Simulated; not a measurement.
Cost and result up the ladder for GaMe2(tBu) (C₆H₁₅Ga) (22 atoms). The state is a singlet with charge 0. Geometry: PBE-D4/def2-SVP.

```
atom   x (Å)   y (Å)   z (Å)
  C1   0.138   1.911   1.949
  C2   1.308  -1.367   1.940
  C3  -0.287  -0.098  -0.843
  C4  -1.638  -0.822  -0.692
  C5   0.680  -0.976  -1.649
  C6  -0.496   1.250  -1.545
 Ga7   0.409   0.163   1.039
  H8   0.730   2.699   1.435
  H9   0.434   1.896   3.016
 H10  -0.926   2.222   1.880
 H11   0.847  -2.335   1.654
 H12   1.300  -1.277   3.044
 H13   2.370  -1.408   1.614
 H14  -2.094  -1.020  -1.693
 H15  -1.536  -1.808  -0.188
 H16  -2.379  -0.224  -0.119
 H17   0.861  -1.957  -1.162
 H18   1.669  -0.489  -1.792
 H19   0.274  -1.186  -2.668
 H20   0.457   1.805  -1.677
 H21  -1.187   1.913  -0.982
 H22  -0.933   1.109  -2.562
```

The program on 4 threads of Arm Neoverse V2 on a shared host. Times are rough, and most runs start from the orbitals of an earlier one. PBE0-D4/def2-TZVP serves as the yardstick here, not as an exact answer. Differences are given only for rows in sets of like size (and for xTB, whose basis is part of the method), since another set adds its own error. Binding counts from free atoms at the same level (C triplet, Ga doublet, H doublet; other spins of the atoms weren't run), without zero-point energy or a counterpoise term.

LC-ωPBE has ω = 0.4 bohr⁻¹. B3LYP takes the VWN-RPA correlation. Correlated methods freeze 15 core orbitals; core or outer-core shells of Ga are correlated, in sets that lack core-valence functions. Another isomer (singlet) lies 0.11 eV lower at PBE0-D4/def2-TZVP; other spin states weren't run for this one.

Correlated methods converge slowly with the basis.

| level | functions | binding energy per atom (eV) | difference from PBE0-D4/def2-TZVP (eV) |
| --- | --- | --- | --- |
| MP2/def2-TZVP | 324 | 3.81 | -0.11 |
| r2SCAN-D4/def2-TZVP | 324 | 3.91 | -0.01 |
| B3LYP-D4/def2-TZVP | 324 | 3.90 | -0.02 |
| PBE0-D4/def2-SVP | 191 | 3.96 | – |
| PBE0-D4/def2-TZVP | 324 | 3.92 | 0.00 |
| LC-ωPBE/def2-TZVP | 324 | 3.90 | -0.03 |
| PBE-D4/def2-TZVP (with forces) | 324 | 3.96 | 0.04 |
| PBE-D4/def2-SVP | 191 | 3.99 | – |

Problem. Estimate how long each takes.

Solution. PBE-D4/def2-SVP 2.6 s; PBE0-D4/def2-SVP 4.3 s; PBE-D4/def2-TZVP (with forces) 6 s; LC-ωPBE/def2-TZVP 6.5 s; B3LYP-D4/def2-TZVP 9 s; r2SCAN-D4/def2-TZVP 9.5 s; MP2/def2-TZVP 11 s; PBE0-D4/def2-TZVP 12 s. On shared hardware such times vary by a factor of up to 3.
